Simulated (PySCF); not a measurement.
PySCF job for 2-selenophen-2-ylthiophene (C8H6SSe), SMILES c1c([se]cc1)-c1cccs1, HF/def2-SVP. Geometry: PBE0-D3(BJ)/def2-SVP. One conformer was computed; it need not be the lowest.

```python
import numpy as np
from pyscf import gto, scf, dft, lo
from pyscf.data import radii
from pyscf.prop.polarizability import rks as pol

mol = gto.M(
    atom='''
    C    -1.27803761    3.04299184    0.00000000
    C    -0.01150443    3.56570168    0.00000000
    S     1.18382359    2.33369747    0.00000000
    C    -0.01376540    1.07589080    0.00000000
    C     0.37877604   -0.31674648    0.00000000
    C     1.64924237   -0.84526757    0.00000000
    C     1.71984063   -2.26668481    0.00000000
    C     0.50949194   -2.90021560    0.00000000
    Se   -0.89486620   -1.69148739    0.00000000
    C    -1.28059688    1.62415610    0.00000000
    H    -2.18051148    3.65518544    0.00000000
    H     0.28661252    4.61315479    0.00000000
    H     2.53822667   -0.21004378    0.00000000
    H     2.66652328   -2.81058200    0.00000000
    H     0.32106450   -3.97309104    0.00000000
    H    -2.18832217    1.01783263    0.00000000
    ''',
    basis='def2-SVP',
    charge=0,
    spin=0,
    symmetry=True,
    max_memory=1600,
    verbose=4,
)
mf = scf.RHF(mol).density_fit(auxbasis='def2-universal-jkfit')
mf.conv_tol = 1e-10
mf.max_cycle = 100
mf.kernel()
mf.analyze()

dm = mf.make_rdm1()
dma, dmb = (dm[0], dm[1]) if dm.ndim == 3 else (dm / 2, dm / 2)
S, Zs, sl = mol.intor('int1e_ovlp'), mol.atom_charges(), mol.aoslice_by_atom()[:, 2:]
def atom_sum(d, blocks=sl):
    return np.array([d[p0:p1].sum() for p0, p1 in blocks])
pop = {'Mulliken': (atom_sum(np.diag(dma @ S)), atom_sum(np.diag(dmb @ S)))}
for name, c in (('lowdin', lo.orth_ao(mol, 'lowdin', pre_orth_ao=None)), ('meta_lowdin', lo.orth_ao(mol, 'meta_lowdin'))):
    c = S @ c
    pop[name] = (atom_sum(np.diag(c.T @ dma @ c)), atom_sum(np.diag(c.T @ dmb @ c)))
orbo = mf.mo_coeff[:, mf.mo_occ > 0]
c = S @ lo.vec_lowdin(lo.iao.iao(mol, orbo), S)
ref = lo.iao.reference_mol(mol).aoslice_by_atom()[:, 2:]
pop['IAO'] = (atom_sum(np.diag(c.T @ dma @ c), ref), atom_sum(np.diag(c.T @ dmb @ c), ref))
for name, (a, b) in pop.items():
    print(name, 'charges', (Zs - a - b).round(4), 'spin', (a - b).round(4))
PS, RS = (dma + dmb) @ S, (dma - dmb) @ S
mayer = np.array([[(PS[a:b, c:d] * PS[c:d, a:b].T + RS[a:b, c:d] * RS[c:d, a:b].T).sum() for c, d in sl] for a, b in sl])
c = S @ lo.orth_ao(mol, 'lowdin', pre_orth_ao=None)
wa, wb = c.T @ dma @ c, c.T @ dmb @ c
wiberg = np.array([[2 * (wa[a:b, e:f]**2 + wb[a:b, e:f]**2).sum() for e, f in sl] for a, b in sl])
for i in range(mol.natm):
    for j in range(i):
        if max(mayer[i, j], wiberg[i, j]) > 0.1:
            print(f'bond order {mol.atom_symbol(j)}{j + 1}-{mol.atom_symbol(i)}{i + 1}: Mayer {mayer[i, j]:.3f}, Wiberg (Lowdin) {wiberg[i, j]:.3f}')
# multipoles about the centre of nuclear charge
Zn = np.array([gto.charge(mol.atom_pure_symbol(i)) for i in range(mol.natm)])
O = Zn @ mol.atom_coords() / Zn.sum()
R = mol.atom_coords() - O
with mol.with_common_orig(O):
    r, rr = mol.intor('int1e_r'), mol.intor('int1e_rr').reshape(3, 3, mol.nao, mol.nao)
dip = (Zs @ R - np.einsum('xij,ij->x', r, dma + dmb)) * 2.541746473
q2 = np.einsum('a,ax,ay->xy', Zs, R, R) - np.einsum('xyij,ij->xy', rr, dma + dmb)
quad = (1.5 * q2 - 0.5 * np.trace(q2) * np.eye(3)) * 1.3450342
print('dipole / D', dip.round(4), 'traceless quadrupole (Buckingham) / D A', quad.round(4))
# charges fitted to the electrostatic potential on shells of 1.4 to 2.0 van der Waals radii
rv = radii.VDW[Zn]
leb = dft.LebedevGrid.MakeAngularGrid(50)[:, :3]
pts = np.vstack([p for s in (1.4, 1.6, 1.8, 2.0) for i in range(mol.natm) for p in [mol.atom_coord(i) + s * rv[i] * leb]
                 for p in [p[(np.linalg.norm(p[:, None] - mol.atom_coords(), axis=2) >= s * rv - 1e-6).all(1)]]])
A = 1 / np.linalg.norm(pts[:, None] - mol.atom_coords(), axis=2)
V = A @ Zs - np.hstack([np.einsum('gij,ij->g', mol.intor('int1e_grids', grids=p), dma + dmb) for p in np.array_split(pts, 40)])
n = mol.natm
esp = np.linalg.solve(np.block([[A.T @ A, np.ones((n, 1))], [np.ones((1, n)), np.zeros((1, 1))]]), np.r_[A.T @ V, mol.charge])[:n]
print('ESP charges', esp.round(4))
p = pol.Polarizability(mf)
p.max_cycle_cphf = 60
try:
    alpha = p.polarizability()
except RuntimeError as err:
    print('polarisability failed:', err)
```

Program output:

```
PySCF version 2.14.0

[INPUT] verbose = 4
[INPUT] num. atoms = 16
[INPUT] num. electrons = 104
[INPUT] charge = 0
[INPUT] spin (= nelec alpha-beta = 2S) = 0
[INPUT] symmetry True subgroup None
[INPUT] Mole.unit = angstrom
[INPUT] Symbol           X                Y                Z      unit          X                Y                Z       unit  Magmom
[INPUT]  1 C     -1.278037610000   3.042991840000   0.000000000000 AA   -2.415141059794   5.750421176886   0.000000000000 Bohr   0.0
[INPUT]  2 C     -0.011504430000   3.565701680000   0.000000000000 AA   -0.021740221919   6.738199617102   0.000000000000 Bohr   0.0
[INPUT]  3 S      1.183823590000   2.333697470000   0.000000000000 AA    2.237102364899   4.410049075890   0.000000000000 Bohr   0.0
[INPUT]  4 C     -0.013765400000   1.075890800000   0.000000000000 AA   -0.026012835995   2.033138951939   0.000000000000 Bohr   0.0
[INPUT]  5 C      0.378776040000  -0.316746480000   0.000000000000 AA    0.715782978147  -0.598564098120   0.000000000000 Bohr   0.0
[INPUT]  6 C      1.649242370000  -0.845267570000   0.000000000000 AA    3.116616392329  -1.597324209277   0.000000000000 Bohr   0.0
[INPUT]  7 C      1.719840630000  -2.266684810000   0.000000000000 AA    3.250027768599  -4.283413501612   0.000000000000 Bohr   0.0
[INPUT]  8 C      0.509491940000  -2.900215600000   0.000000000000 AA    0.962800229273  -5.480613186191   0.000000000000 Bohr   0.0
[INPUT]  9 Se    -0.894866200000  -1.691487390000   0.000000000000 AA   -1.691052036130  -3.196447910255   0.000000000000 Bohr   0.0
[INPUT] 10 C     -1.280596880000   1.624156100000   0.000000000000 AA   -2.419977379173   3.069210212542   0.000000000000 Bohr   0.0
[INPUT] 11 H     -2.180511480000   3.655185440000   0.000000000000 AA   -4.120569508670   6.907299416098   0.000000000000 Bohr   0.0
[INPUT] 12 H      0.286612520000   4.613154790000   0.000000000000 AA    0.541619166671   8.717599123325   0.000000000000 Bohr   0.0
[INPUT] 13 H      2.538226670000  -0.210043780000   0.000000000000 AA    4.796553248367  -0.396925218368   0.000000000000 Bohr   0.0
[INPUT] 14 H      2.666523280000  -2.810582000000   0.000000000000 AA    5.038998703977  -5.311230230632   0.000000000000 Bohr   0.0
[INPUT] 15 H      0.321064500000  -3.973091040000   0.000000000000 AA    0.606723973320  -7.508053933563   0.000000000000 Bohr   0.0
[INPUT] 16 H     -2.188322170000   1.017832630000   0.000000000000 AA   -4.135329573614   1.923424911346   0.000000000000 Bohr   0.0

nuclear repulsion = 834.860855969396
point group symmetry = Cs
symmetry origin: [-1.45363531e-09  1.09022653e-09  0.00000000e+00]
symmetry axis x: [1.00000000e+00 1.65940641e-10 0.00000000e+00]
symmetry axis y: [-1.65940641e-10  1.00000000e+00  0.00000000e+00]
symmetry axis z: [0. 0. 1.]
num. orbitals of irrep A' = 139
num. orbitals of irrep A" = 53
number of shells = 86
number of NR pGTOs = 344
number of NR cGTOs = 192
basis = def2-SVP
ecp = {}


******** <class 'pyscf.df.df_jk.DFSymAdaptedRHF'> ********
method = DFSymAdaptedRHF
initial guess = minao
damping factor = 0
level_shift factor = 0
DIIS = <class 'pyscf.scf.diis.CDIIS'>
diis_start_cycle = 1
diis_space = 8
diis_damp = 0
SCF conv_tol = 1e-10
SCF conv_tol_grad = None
SCF max_cycles = 100
direct_scf = False
Freeze 0 electrons in irreps []
    104 free electrons in irreps A' A"
Set gradient conv threshold to 1e-05
Initial guess from minao.
******** <class 'pyscf.df.df.DF'> ********
auxbasis = def2-universal-jkfit
init E= -3105.17692119672
HOMO (A") = -0.165075638811386  LUMO (A") = -0.00908718257303764  gap/eV = 4.24466
cycle= 1 E= -3102.98363041692  delta_E= 2.19  |g|= 0.556  |ddm|= 4.79
HOMO (A") = -0.319175675306831  LUMO (A") = 0.0248067176562716  gap/eV = 9.36024
cycle= 2 E= -3103.09383587462  delta_E= -0.11  |g|= 0.241  |ddm|= 1.02
HOMO (A") = -0.267882018084834  LUMO (A") = 0.0729767366912148  gap/eV = 9.27524
cycle= 3 E= -3103.10947275204  delta_E= -0.0156  |g|= 0.107  |ddm|= 0.457
HOMO (A") = -0.280705617196982  LUMO (A") = 0.066067790363741  gap/eV = 9.43619
cycle= 4 E= -3103.11333271535  delta_E= -0.00386  |g|= 0.0319  |ddm|= 0.207
HOMO (A") = -0.282221345689409  LUMO (A") = 0.066353457786517  gap/eV = 9.48520
cycle= 5 E= -3103.11367764794  delta_E= -0.000345  |g|= 0.0091  |ddm|= 0.0473
HOMO (A") = -0.282516546975013  LUMO (A") = 0.0665972753386561  gap/eV = 9.49987
cycle= 6 E= -3103.1137476007  delta_E= -7e-05  |g|= 0.00379  |ddm|= 0.0241
HOMO (A") = -0.282502484556937  LUMO (A") = 0.0670418153435657  gap/eV = 9.51158
cycle= 7 E= -3103.11376571203  delta_E= -1.81e-05  |g|= 0.00169  |ddm|= 0.0132
HOMO (A") = -0.282665533712334  LUMO (A") = 0.0670962191411335  gap/eV = 9.51750
cycle= 8 E= -3103.11376942648  delta_E= -3.71e-06  |g|= 0.000525  |ddm|= 0.00744
HOMO (A") = -0.282675122881161  LUMO (A") = 0.0671212764064388  gap/eV = 9.51844
cycle= 9 E= -3103.11376974166  delta_E= -3.15e-07  |g|= 0.000182  |ddm|= 0.00233
HOMO (A") = -0.28268774339326  LUMO (A") = 0.067117841107792  gap/eV = 9.51869
[...]
pop of  3 C 3s            0.00586
pop of  3 C 2px           1.01887
pop of  3 C 2py           1.00591
pop of  3 C 2pz           1.07144
pop of  3 C 3px           0.00400
pop of  3 C 3py           0.00311
pop of  3 C 3pz           0.00614
pop of  3 C 3dxy          0.00365
pop of  3 C 3dyz          0.00116
pop of  3 C 3dz^2         0.00239
pop of  3 C 3dxz          0.00146
pop of  3 C 3dx2-y2       0.00161
pop of  4 C 1s            1.99996
pop of  4 C 2s            0.98567
pop of  4 C 3s            0.00525
pop of  4 C 2px           1.03587
pop of  4 C 2py           1.01378
pop of  4 C 2pz           1.06087
pop of  4 C 3px           0.00362
pop of  4 C 3py           0.00292
pop of  4 C 3pz           0.00578
pop of  4 C 3dxy          0.00271
pop of  4 C 3dyz          0.00100
pop of  4 C 3dz^2         0.00209
pop of  4 C 3dxz          0.00143
pop of  4 C 3dx2-y2       0.00173
pop of  5 C 1s            1.99996
pop of  5 C 2s            0.96309
pop of  5 C 3s            0.00494
pop of  5 C 2px           1.05348
pop of  5 C 2py           1.03992
pop of  5 C 2pz           1.03671
pop of  5 C 3px           0.00539
pop of  5 C 3py           0.00574
pop of  5 C 3pz           0.00597
pop of  5 C 3dxy          0.00182
pop of  5 C 3dyz          0.00071
pop of  5 C 3dz^2         0.00183
pop of  5 C 3dxz          0.00117
pop of  5 C 3dx2-y2       0.00228
pop of  6 C 1s            1.99996
pop of  6 C 2s            0.96094
pop of  6 C 3s            0.00497
pop of  6 C 2px           1.06925
pop of  6 C 2py           1.02702
pop of  6 C 2pz           1.01906
pop of  6 C 3px           0.00528
pop of  6 C 3py           0.00645
pop of  6 C 3pz           0.00481
pop of  6 C 3dxy          0.00192
pop of  6 C 3dyz          0.00083
pop of  6 C 3dz^2         0.00183
pop of  6 C 3dxz          0.00113
pop of  6 C 3dx2-y2       0.00232
pop of  7 C 1s            1.99997
pop of  7 C 2s            1.02722
pop of  7 C 3s            0.00403
pop of  7 C 2px           1.02103
pop of  7 C 2py           1.08477
pop of  7 C 2pz           1.07960
pop of  7 C 3px           0.00444
pop of  7 C 3py           0.00379
pop of  7 C 3pz           0.00801
pop of  7 C 3dxy          0.00330
pop of  7 C 3dyz          0.00073
pop of  7 C 3dz^2         0.00203
pop of  7 C 3dxz          0.00126
pop of  7 C 3dx2-y2       0.00163
pop of  8 Se 1s           2.00000
pop of  8 Se 2s           1.99998
pop of  8 Se 3s           1.99986
pop of  8 Se 4s           1.69148
pop of  8 Se 5s           0.00589
pop of  8 Se 2px          1.99999
pop of  8 Se 2py          1.99999
pop of  8 Se 2pz          1.99999
pop of  8 Se 3px          1.99995
pop of  8 Se 3py          1.99993
pop of  8 Se 3pz          1.99997
pop of  8 Se 4px          1.31783
pop of  8 Se 4py          0.89749
pop of  8 Se 4pz          1.76227
pop of  8 Se 5px          0.00452
pop of  8 Se 5py          0.01120
pop of  8 Se 5pz          0.00114
pop of  8 Se 3dxy         1.99991
pop of  8 Se 3dyz         1.99999
pop of  8 Se 3dz^2        1.99996
pop of  8 Se 3dxz         1.99999
pop of  8 Se 3dx2-y2      1.99998
pop of  8 Se 4dxy         0.01535
pop of  8 Se 4dyz         0.00584
pop of  8 Se 4dz^2        0.00743
pop of  8 Se 4dxz         0.00314
pop of  8 Se 4dx2-y2      0.00082
pop of  8 Se 5dxy         0.00096
pop of  8 Se 5dyz         0.00009
pop of  8 Se 5dz^2        0.00007
pop of  8 Se 5dxz         0.00004
pop of  8 Se 5dx2-y2      0.00020
pop of  9 C 1s            1.99996
pop of  9 C 2s            0.96270
pop of  9 C 3s            0.00491
pop of  9 C 2px           1.05297
pop of  9 C 2py           1.03811
pop of  9 C 2pz           1.04309
pop of  9 C 3px           0.00540
pop of  9 C 3py           0.00569
pop of  9 C 3pz           0.00578
pop of  9 C 3dxy          0.00182
pop of  9 C 3dyz          0.00076
pop of  9 C 3dz^2         0.00183
pop of  9 C 3dxz          0.00114
pop of  9 C 3dx2-y2       0.00222
pop of  10 H 1s           0.88423
pop of  10 H 2s           0.01004
pop of  10 H 2px          0.00137
pop of  10 H 2py          0.00076
pop of  10 H 2pz          0.00020
pop of  11 H 1s           0.86843
pop of  11 H 2s           0.01085
pop of  11 H 2px          0.00020
pop of  11 H 2py          0.00199
pop of  11 H 2pz          0.00026
pop of  12 H 1s           0.88765
pop of  12 H 2s           0.00969
pop of  12 H 2px          0.00144
pop of  12 H 2py          0.00074
pop of  12 H 2pz          0.00022
pop of  13 H 1s           0.88568
pop of  13 H 2s           0.01000
pop of  13 H 2px          0.00148
pop of  13 H 2py          0.00065
pop of  13 H 2pz          0.00020
pop of  14 H 1s           0.87072
pop of  14 H 2s           0.01051
pop of  14 H 2px          0.00010
pop of  14 H 2py          0.00203
pop of  14 H 2pz          0.00025
pop of  15 H 1s           0.88882
pop of  15 H 2s           0.00943
pop of  15 H 2px          0.00152
pop of  15 H 2py          0.00063
pop of  15 H 2pz          0.00022
 [note: PySCF takes these on meta-Lowdin orbitals]
 ** Mulliken atomic charges  **
charge of    0C =     -0.11216
charge of    1C =     -0.21536
charge of    2S =      0.22993
charge of    3C =     -0.09722
charge of    4C =     -0.12269
charge of    5C =     -0.12301
charge of    6C =     -0.10579
charge of    7C =     -0.24179
charge of    8Se =      0.27477
charge of    9C =     -0.12638
charge of   10H =      0.10340
charge of   11H =      0.11827
charge of   12H =      0.10027
charge of   13H =      0.10199
charge of   14H =      0.11640
charge of   15H =      0.09939
Dipole moment(X, Y, Z, Debye): -0.08020,  0.07378,  0.00000
Mulliken charges [-0.0344 -0.0972  0.0921 -0.1046 -0.172  -0.0617 -0.0133 -0.1814  0.2192
 -0.0434  0.0542  0.0857  0.06    0.0557  0.0844  0.0566] spin [0. 0. 0. 0. 0. 0. 0. 0. 0. 0. 0. 0. 0. 0. 0. 0.]
lowdin charges [-0.0636 -0.1797  0.4057 -0.1812 -0.1679 -0.0618 -0.0565 -0.1673  0.3607
 -0.0665  0.0322  0.0284  0.0281  0.0321  0.0295  0.0278] spin [0. 0. 0. 0. 0. 0. 0. 0. 0. 0. 0. 0. 0. 0. 0. 0.]
meta_lowdin charges [-0.1122 -0.2154  0.2299 -0.0972 -0.1227 -0.123  -0.1058 -0.2418  0.2748
 -0.1264  0.1034  0.1183  0.1003  0.102   0.1164  0.0994] spin [0. 0. 0. 0. 0. 0. 0. 0. 0. 0. 0. 0. 0. 0. 0. 0.]
IAO charges [-0.1558 -0.2893  0.3098 -0.1369 -0.1621 -0.1621 -0.1473 -0.3177  0.3525
 -0.167   0.1436  0.1573  0.1395  0.1425  0.1551  0.1379] spin [0. 0. 0. 0. 0. 0. 0. 0. 0. 0. 0. 0. 0. 0. 0. 0.]
bond order C1-C2: Mayer 1.637, Wiberg (Lowdin) 1.696
bond order C1-S3: Mayer 0.042, Wiberg (Lowdin) 0.144
bond order C2-S3: Mayer 1.146, Wiberg (Lowdin) 1.293
bond order C2-C4: Mayer 0.066, Wiberg (Lowdin) 0.146
bond order S3-C4: Mayer 1.123, Wiberg (Lowdin) 1.237
bond order C4-C5: Mayer 1.098, Wiberg (Lowdin) 1.152
bond order C5-C6: Mayer 1.672, Wiberg (Lowdin) 1.641
bond order C6-C7: Mayer 1.213, Wiberg (Lowdin) 1.252
bond order C5-C8: Mayer 0.079, Wiberg (Lowdin) 0.132
bond order C7-C8: Mayer 1.671, Wiberg (Lowdin) 1.728
bond order C5-Se9: Mayer 1.096, Wiberg (Lowdin) 1.201
bond order C6-Se9: Mayer 0.063, Wiberg (Lowdin) 0.144
bond order C7-Se9: Mayer 0.032, Wiberg (Lowdin) 0.154
bond order C8-Se9: Mayer 1.137, Wiberg (Lowdin) 1.259
bond order C1-C10: Mayer 1.249, Wiberg (Lowdin) 1.283
bond order S3-C10: Mayer 0.057, Wiberg (Lowdin) 0.135
bond order C4-C10: Mayer 1.622, Wiberg (Lowdin) 1.612
bond order C1-H11: Mayer 0.997, Wiberg (Lowdin) 0.941
bond order C2-H12: Mayer 0.978, Wiberg (Lowdin) 0.969
bond order C6-H13: Mayer 0.993, Wiberg (Lowdin) 0.937
bond order C7-H14: Mayer 0.995, Wiberg (Lowdin) 0.939
bond order C8-H15: Mayer 0.974, Wiberg (Lowdin) 0.966
bond order C10-H16: Mayer 0.991, Wiberg (Lowdin) 0.939
dipole / D [-0.0802  0.0738  0.    ] traceless quadrupole (Buckingham) / D A [[  3.2047  -4.0945   0.    ]
 [ -4.0945  13.0272   0.    ]
 [  0.       0.     -16.2319]]
ESP charges [-0.3603 -0.1388 -0.0425  0.0564 -0.2052  0.1647 -0.4462 -0.1277  0.0183
 -0.0572  0.216   0.2077  0.1097  0.2251  0.206   0.174 ]
Isotropic polarizability 116.991312554
Polarizability anisotropy 100.352161804
```

The calculation finished and met its thresholds. Polarizabilities are in bohr³. The anisotropy that PySCF prints uses only the diagonal of the tensor; it leaves out the xy element (−12.21 bohr³ in these axes), so the full anisotropy is slightly larger.
